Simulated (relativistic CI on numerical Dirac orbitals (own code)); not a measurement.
Ac LXXXVI: sensitivity of the levels to the model

Base calculation: Dirac-Coulomb-Breit CI, orbitals from a KLI potential per configuration, model QED (radiative potential, 1s self-energy scaled to tabulated hydrogen-like ionisation energies), unscaled Slater integrals.

CI space (outside the closed core 1s2): 2s², 2s2p, 2p², 2p3s, 2p3p, 2s3s, 2s3p, 2s3d, 2s4s, 2s4p, 2s4d, 2s4f, 3s², 3s3p, 3p². Levels of other configurations are missing.

The lowest level and the first level of each name with at least 55 % of one term (blank where a level has no safe partner in the second run):

```csv
Level,Base (eV),Shift (eV)
2s² ¹S0,0.0,0.0
2s2p ³P°0,246.0,+0.2
2s2p ³P°1,285.7,+0.2
2p² ³P0,675.1,+0.9
2s2p ³P°2,3756.9,+0.2
2s2p ¹P°1,3873.8,+0.2
2p² ³P1,4127.8,+0.7
2p² ¹D2,4144.7,+0.7
2p² ³P2,7658.5,+0.5
2p² ¹S0,7746.5,+0.5
2s3s ³S1,17077.8,-0.6
2s3s ¹S0,17126.0,-0.3
2s3p ³P°1,17187.2,-0.4
2s3p ³P°0,17189.1,-0.4
2p3s ³P°0,17375.3,-0.2
2p3s ³P°1,17378.4,-0.2
2p3p ³D1,17439.8,-0.2
2p3p ³P0,17517.0,+0.5
2s3p ³P°2,18229.6,-0.4
2s3p ¹P°1,18238.7,-0.4
2s3d ³D1,18269.6,-0.7
2s3d ³D2,18275.0,-0.7
```

At this charge energies of transitions that change n are usually good to better than 1 %, and those within a shell (Δn = 0) to a few per cent.

**Question.** One thing was changed in a second run, which moved the levels as shown. Which?
A. Breit term removed
B. QED terms removed
C. configuration mixing switched off
D. one mean potential for all configurations

**Answer.** D. One mean potential for all configurations. One potential for all configurations removes the relaxation of the orbitals, which moves whole configurations and changes the integrals a little.

LS names give the leading component of a level, which can be under half, so a name can repeat, a term be missing and a line seem to break the LS rules.

Cost: of two timed runs behind this, the shorter took 0.29 s of wall time and the longer 0.36 s, on one thread (processor not recorded).
